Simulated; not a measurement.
Species: the radon ion Rn3+. Configuration: [Hg] 6p3.

Calculated with a radial shooting solver on a logarithmic mesh with Libxc functionals: scalar-relativistic Kohn-Sham, Slater X-alpha with alpha = 0.826, spin-polarised, spherical densities, finite nucleus; open shells are filled with parallel spins first (spin-orbit coupling, left out, can overturn this in heavy ions); Fermi nuclear charge, rms radius 5.6915 fm.

Energy parts (eV):
| part | energy |
|---|---|
| total | -642729.02 |
| kinetic | 736461.96 |
| electron-nucleus | -1607932.10 |
| Hartree | 242192.20 |
| exchange | -13451.08 |

Orbitals (lengths in bohr, moments of r in powers of bohr; r(max) is where P^2 peaks; r(90%) holds 90 % of the orbital's charge):
\begin{tabular}{lrrrrrr}
orbital & occ. & eigenvalue (eV) & r(max) & <r> & <1/r> & r(90%) \\ \hline
1s up & 1 & -98732.09 & 0.009127 & 0.01504 & 109.2 & 0.0277 \\
1s down & 1 & -98731.98 & 0.009127 & 0.01504 & 109.2 & 0.0277 \\
2s up & 1 & -18043.04 & 0.05339 & 0.06320 & 25.73 & 0.0984 \\
2s down & 1 & -18042.99 & 0.05339 & 0.06320 & 25.73 & 0.0984 \\
2p up & 3 & -15326.67 & 0.04484 & 0.05792 & 22.21 & 0.0946 \\
2p down & 3 & -15326.59 & 0.04484 & 0.05792 & 22.21 & 0.0946 \\
3s up & 1 & -4460.130 & 0.1506 & 0.1629 & 9.531 & 0.239 \\
3s down & 1 & -4460.063 & 0.1506 & 0.1629 & 9.531 & 0.239 \\
3p up & 3 & -3690.855 & 0.1516 & 0.1656 & 8.524 & 0.248 \\
3p down & 3 & -3690.781 & 0.1516 & 0.1656 & 8.524 & 0.248 \\
3d up & 5 & -2951.384 & 0.1235 & 0.1502 & 7.969 & 0.233 \\
3d down & 5 & -2951.317 & 0.1235 & 0.1502 & 7.969 & 0.233 \\
4s up & 1 & -1092.617 & 0.3368 & 0.3558 & 4.136 & 0.509 \\
4s down & 1 & -1092.509 & 0.3368 & 0.3558 & 4.136 & 0.509 \\
4p up & 3 & -840.0301 & 0.3567 & 0.3804 & 3.693 & 0.550 \\
4p down & 3 & -839.9120 & 0.3567 & 0.3804 & 3.693 & 0.550 \\
4d up & 5 & -561.7919 & 0.3608 & 0.3969 & 3.333 & 0.589 \\
4d down & 5 & -561.6626 & 0.3608 & 0.3969 & 3.334 & 0.589 \\
4f up & 7 & -257.9917 & 0.3186 & 0.4038 & 2.973 & 0.633 \\
4f down & 7 & -257.8537 & 0.3186 & 0.4037 & 2.973 & 0.633 \\
5s up & 1 & -237.9932 & 0.7159 & 0.7642 & 1.805 & 1.08 \\
5s down & 1 & -237.6915 & 0.7160 & 0.7639 & 1.805 & 1.08 \\
5p up & 3 & -163.5647 & 0.7955 & 0.8642 & 1.558 & 1.24 \\
5p down & 3 & -163.1967 & 0.7955 & 0.8626 & 1.560 & 1.23 \\
5d up & 5 & -81.0269 & 0.9265 & 1.061 & 1.239 & 1.57 \\
5d down & 5 & -80.2274 & 0.9246 & 1.050 & 1.250 & 1.54 \\
6s up & 1 & -54.0026 & 1.607 & 1.758 & 0.7364 & 2.49 \\
6s down & 1 & -50.6695 & 1.581 & 1.730 & 0.7534 & 2.46 \\
6p up & 3 & -37.3231 & 1.919 & 2.116 & 0.6019 & 3.01 \\
6p down & 0 & -33.3450 & 1.888 & 2.108 & 0.6087 & 3.03 \\
\end{tabular}

The highest occupied level is 6p up at -37.323 eV. The spin density at the nucleus is -44.27 e/bohr^3 (1s -2.40, 2s 0.69, 3s 0.51, 4s -0.25, 5s -0.99, 6s -41.82). The density falls to 0.001 e/bohr^3 at r = 3.71 bohr. Spin moment in Bohr magnetons: 3.

The calculation behind this took 0.36 s of wall time on one thread (processor not recorded).
